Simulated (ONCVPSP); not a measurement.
## Pd: excitation energies, all-electron against ONCV

ONCVPSP 4.0.1 input, shortened (lines: element, Z, core and valence counts, functional; n l f; lmax; l rc ep ncon nbas qcut; lloc lpopt rc5 dvloc0; l nproj debl; icmod fcfact rcfact), PBE, scalar-relativistic:

```
  Pd 46.00    6    3        4      upf
    1    0    2.00
    2    0    2.00
    2    1    6.00
    3    0    2.00
    3    1    6.00
    3    2   10.00
    4    0    2.00
    4    1    6.00
    4    2   10.00
    2
    0    1.30    0.00    3    6    7.80
    1    1.35    0.00    4    8   12.40
    2    2.05    0.00    3    8    9.30
    4    5    1.05    4.00
    0    2    0.60
    1    2    1.80
    2    2    0.90
    3    5.00    1.30
```

In the s channel the program set the typed energies aside and used -3.136, 0.250 Ha. In the p channel the program set the typed energies aside and used -1.882, 0.250 Ha.

Energies are relative to the spin-unpolarised reference configuration 4s2 4p6 4d10; without spin polarisation the order of configurations can differ from experiment. Not all tests gave a result: 1 of 4 tests not solved or not reliable.

```tsv
valence configuration	charge	ΔE all-electron (eV)	error AE − PS (meV)
4s2 4p6 4d9	+1	9.115	+0.2
4s2 4p6 4d8	+2	29.934	+4.5
4s2 4p6 4d9 5s1	0	1.501	+2.8
```

Levels in the configuration 4s2 4p6 4d8:

| level | all-electron (eV) | pseudo (eV) |
| --- | --- | --- |
| 4s | -110.481 | -110.450 |
| 4p | -76.095 | -76.080 |
| 4d | -27.326 | -27.313 |

Time and hardware: the ONCVPSP run behind this needed 4.2 s of wall time on one thread (processor not recorded).
